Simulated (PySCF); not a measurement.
Screening by computed properties: pick the candidate that meets the target.

Species are written as SMILES; each is one conformer at its optimised geometry, gas phase (atoms past krypton carry core potentials, spin–orbit coupling is left out); the electronic structure was computed with PySCF and density fitting.

The conformers computed, where there is a choice (atom-mapped SMILES and torsion angles):
- `[CH3:1][CH2:2][c:3]1[cH:4][cH:5][cH:6][cH:7][c:8]1[NH2:9]`: C1–C2–C3–C4 -98°, H–N9–C8–C7 18°, H–N9–C8–C7 155°

The conformers of `C#C[C@@H]1CCC[C@@H]2O[C@H]12` aren't listed.

Problem. Wanted: HOMO energy below -8 eV (B3LYP/def2-SVPD) and lowest singlet excitation above 4.4 eV (TDDFT B3LYP/def2-SVPD), at PBE0-D3(BJ)/def2-SVP geometries. Which candidate meets both?
A. `CCc1ccccc1N`
B. `C#C[C@@H]1CCC[C@@H]2O[C@H]12`
C. `[F][Ge][F]`
D. `[NH]=[Mo]([F])([F])([F])[F]`

Solution. C. Computed values:
```
                     species  HOMO energy  lowest singlet excitation
 [NH]=[Mo]([F])([F])([F])[F]    -10.20 eV                    4.05 eV
                  [F][Ge][F]     -8.97 eV                    5.43 eV
C#C[C@@H]1CCC[C@@H]2O[C@H]12     -7.40 eV                    6.53 eV
                 CCc1ccccc1N     -5.65 eV                    4.70 eV
```

Time and hardware: 4 timed runs behind this (TDDFT B3LYP/def2-SVPD; inputs of 3 to 20 atoms) took 6.3 s to 16 min of wall time each, on one thread (processor not recorded).
